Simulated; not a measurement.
Values are calculated unless marked as measured or tabulated.
Task: Isoelectronic series with 18 electrons, each ion in its NIST ground configuration. Code: a radial shooting solver on a logarithmic mesh with Libxc functionals. Model: Dirac Kohn-Sham, PBE, spin-unpolarised, spherical densities, finite nucleus; Fermi nuclear charge, rms radius of each element as measured or else 0.836 A^(1/3) + 0.57 fm. Total energies (hartree) and orbital eigenvalues (Ry) (* marks an orbital that is empty in some or all of the ions):

ion,configuration,E (hartree),3d5/2*,3d3/2*,3p3/2,3p1/2,3s1/2
La39+,[Ar],-7242.8155,-198.6789,-200.4455,-213.8961,-221.3861,-230.4527
Tb47+,[Ar],-9692.1895,-281.6468,-284.9527,-300.9268,-314.8819,-325.9366
Ta55+,[Ar],-12565.6779,-378.9571,-384.6483,-403.2205,-427.5024,-440.7345
Tl63+,[Ar],-15907.0327,-490.6723,-499.8722,-521.1307,-561.3201,-576.9604
Bk79+,[Ar],-24253.5101,-757.6179,-778.5632,-805.5050,-905.1645,-926.2977
Db87+,[Ar],-29460.6114,-913.0093,-943.0079,-972.9624,-1125.239,-1149.105

Estimate the row of Ac71+ ([Ar]).

Result: E (hartree) -19775.3389; 3d5/2* -616.8661; 3d3/2* -631.0242; 3p3/2 -655.0692; 3p1/2 -719.1901; 3s1/2 -737.4808.

Time and hardware: 7 timed runs behind this took 0.06 to 0.07 s of wall time each (median 0.06 s), on one thread (processor not recorded).
